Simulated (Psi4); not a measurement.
Here is a job for Psi4 on ethylene with one C–H bond stretched to 1.25 times its length. The run ends on a broken-symmetry UHF solution (⟨S²⟩ = 0.035).
```
memory 2 GB

molecule mol {
0 1
  C    -0.013287   -0.006567    0.658005
  C     0.013287    0.006567   -0.658005
  H    -0.022799    1.128756    1.383277
  H    -0.028738   -0.926221    1.219823
  H     0.028738    0.926221   -1.219823
  H     0.020896   -0.901691   -1.238223
}

set basis 6-31g
set reference uhf
set stability_analysis follow
set scf_type pk

energy('scf')
print_variables()
```

Question: Give the nuclear repulsion energy at the level HF/6-31G (Psi4).

Answer: 32.8677 Eh

Question: What is the computed number of basis functions (HF/6-31G)?

Answer: 26

Question: What is the computed dipole moment (HF/6-31G)?

Answer: 0.25 D

Question: Predict the total energy from HF/6-31G.

Answer: -77.9715 Eh
